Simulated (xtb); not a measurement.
The aim was a calculation of C3F6, charge -1, doublet, geometry from GFN2-xTB (a state made from the parent by changing its charge; the spin is typed, not shown lowest), atoms displaced at random by about 0.06 Å a coordinate with GFN2-xTB (xtb).

Input for xtb:
```
$ xtb mol.xyz --gfn 2 --chrg -1 --uhf 1 --hess --json

# file mol.xyz
9

F      2.59855355    -0.19488834     0.52882825
C      1.35031784     0.20660464     0.78026930
F      1.26189375     1.57148832     0.37901400
C      0.31934523    -0.59384839     0.08386273
F      0.07243352    -1.86666419     0.54914953
C     -0.97369504    -0.06896921    -0.21380832
F     -1.80487506     0.58527355     0.69569590
F     -0.98652558     0.95084737    -1.30952638
F     -1.89460242    -0.79928285    -0.88606666
```

What the program printed (banner, timings and long lists left out):

```
   ID    Z sym.   atoms
    1    9 F      1, 3, 5, 7-9
    2    6 C      2, 4, 6

           -------------------------------------------------
          |                Calculation Setup                |
           -------------------------------------------------

           -------------------------------------------------
          |                 G F N 2 - x T B                 |
           -------------------------------------------------

          ...................................................
          :                      SETUP                      :
          :.................................................:
          :  # basis functions                  36          :
          :  # atomic orbitals                  36          :
          :  # shells                           18          :
          :  # electrons                        55          :
          :  max. iterations                   250          :
          :  Hamiltonian                  GFN2-xTB          :
          :  restarted?                      false          :
          :  GBSA solvation                  false          :
          :  PC potential                    false          :
          :  electronic temp.          300.0000000     K    :
          :  accuracy                    1.0000000          :
          :  -> integral cutoff          0.2500000E+02      :
          :  -> integral neglect         0.1000000E-07      :
          :  -> SCF convergence          0.1000000E-05 Eh   :
          :  -> wf. convergence          0.1000000E-03 e    :
          :  Broyden damping             0.4000000          :
          :  net charge                         -1          :
          :  unpaired electrons                  1          :
          ...................................................

 iter      E             dE          RMSdq      gap      omega  full diag
   1    -34.9733840 -0.349734E+02  0.573E+00    5.12       0.0  T
   2    -35.0390932 -0.657092E-01  0.302E+00    3.91       1.0  T
   3    -35.0431250 -0.403183E-02  0.168E+00    4.14       1.0  T
   4    -35.0455257 -0.240066E-02  0.447E-01    4.00       1.0  T
   5    -35.0470738 -0.154813E-02  0.124E-01    3.92       1.0  T
   6    -35.0471146 -0.408071E-04  0.414E-02    3.96       1.0  T
   7    -35.0471180 -0.336198E-05  0.151E-02    3.95       2.2  T
   8    -35.0471181 -0.641370E-07  0.318E-03    3.95      10.5  T
   9    -35.0471181 -0.484766E-07  0.970E-04    3.95      34.4  T
[...]
         :: total energy             -34.959189610745 Eh    ::
[...]
       4    288.28    -0.44247 ( 99.91%)    -0.53752 (  0.09%)    -0.44255
   ------------------------------------------------------------------------

   temp. (K)  partition function   enthalpy   heat capacity  entropy
                                   cal/mol     cal/K/mol   cal/K/mol   J/K/mol
 298.15  VIB   39.7                 2994.580     20.461     17.197
         ROT  0.514E+06              888.752      2.981     29.113
         INT  0.204E+08             3883.332     23.442     46.310
         TR   0.178E+28             1481.254      4.968     40.908
         TOT                        5364.5860    28.4101    87.2181   364.9204

       T/K    H(0)-H(T)+PV         H(T)/Eh          T*S/Eh         G(T)/Eh
   ------------------------------------------------------------------------
    298.15    0.854901E-02    0.351925E-01    0.414401E-01   -0.624760E-02
   ------------------------------------------------------------------------

         :::::::::::::::::::::::::::::::::::::::::::::::::::::
         ::                  THERMODYNAMIC                  ::
         :::::::::::::::::::::::::::::::::::::::::::::::::::::
         :: total free energy         -34.965437211187 Eh   ::
         ::.................................................::
         :: total energy              -34.959189610782 Eh   ::
         :: zero point energy           0.026643503732 Eh   ::
         :: G(RRHO) w/o ZPVE           -0.032891104138 Eh   ::
         :: G(RRHO) contrib.           -0.006247600405 Eh   ::
         :::::::::::::::::::::::::::::::::::::::::::::::::::::
imag cut-off (cm-1) :    5.00
 found            2  significant imaginary frequencies
 writing imag mode distorted coords to xtbhess.xyz
 for further optimization.

           -------------------------------------------------
          | TOTAL ENERGY              -34.959189610782 Eh   |
          | TOTAL ENTHALPY            -34.923997095094 Eh   |
          | TOTAL FREE ENERGY         -34.965437211187 Eh   |
          | GRADIENT NORM               0.122952045681 Eh/α |
          | HOMO-LUMO GAP               3.953606712573 eV   |
           -------------------------------------------------
########################################################################
[WARNING] Runtime exception occurred
-1- hessian_numhess: Hessian on incompletely optimized geometry!
########################################################################

normal termination of xtb
```

Why isn't this the intended calculation, and what should change?

--hess was run on a geometry that wasn't optimised. The run ends without an error, but with the wrong result: -34.95919 Eh against -34.98400 Eh for the correct input (15.57 kcal/mol). Signs: gap 3.95 eV in place of 6.27 eV; gradient norm 0.123 Eh/bohr in place of 0.001 Eh/bohr. Mend: use --ohess.
```diff
-$ xtb mol.xyz --gfn 2 --chrg -1 --uhf 1 --hess --json
+$ xtb mol.xyz --gfn 2 --chrg -1 --uhf 1 --ohess --json
```
